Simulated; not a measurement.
Reaction (formal exchange of groups at the Al–C bond): `CC[CH](C)[AlH2]` + `F[Si]1(S)C[SiH2]1` → `F[Si]1([AlH2])C[SiH2]1` + `CCC(C)S`

Calculated with an electronic-structure code (gas phase, PBE0-D4/def2-TZVP geometries, no zero-point term in ΔE). CCSD(T)/CBS adds triple-zeta CCSD(T) − MP2 to the extrapolated MP2 energy (def2 sets, frozen cores). Functionals use def2-TZVPP. B3LYP here is the variant with VWN-RPA as its local correlation; programs differ in this. One conformer a species, not always the lowest.

Question: Is it downhill or uphill in electronic energy at CCSD(T)/CBS, and by how much? (Best estimate.)

Answer: Computed: Uphill: ΔE = +0.22 eV.

Question: What do these levels give: r2SCAN-D4, ωB97M-V, B2PLYP, PBE, B3LYP, HF/def2-TZVPP, MP2/def2-TZVPP, CCSD/def2-TZVPP, CCSD(T)/def2-TZVPP, MP2/def2-QZVPP, HF/CBS(def2), CCSD/CBS(def2)? (Best estimate.)

Answer: the program gave: r2SCAN-D4 0.17, ωB97M-V 0.28, B2PLYP 0.27, PBE 0.06, B3LYP 0.25, HF/def2-TZVPP 0.54, MP2/def2-TZVPP 0.31, CCSD/def2-TZVPP 0.28, CCSD(T)/def2-TZVPP 0.21, MP2/def2-QZVPP 0.32, HF/CBS(def2) 0.54, CCSD/CBS(def2) 0.29 eV.

Largest T1 diagnostic among the species: 0.015.

From PBE to PBE0 (25 % exact exchange), in def2-TZVPP and without D4, ΔE moves by +0.10 eV. The D4 term adds −0.03 eV with B3LYP and −0.01 eV with PBE0; it sums over pairs of atoms, weighted by their polarisabilities, and B3LYP, whose exchange is more repulsive, gets the larger term. In def2-TZVPP, CCSD(T) changes the Hartree–Fock value by −0.33 eV (the triples alone add −0.07 eV) and MP2 changes it by −0.23 eV.

Wall-clock times of runs on species here (10 to 16 atoms): PBE0-D4/def2-TZVPP single point (4 runs), 3.2 to 7 s each; B97M-V/def2-TZVPP single point, 9.5 s; PBE0-D4/def2-TZVP relaxation (4 runs), 29 to 55 s each; PBE0-D4/def2-TZVP vibrational analysis, 4.3 min. They ran on 4 threads of various AMD EPYC, Arm Neoverse and Intel Xeon processors. The hosts were shared, so the times are rough. The program was a development build.
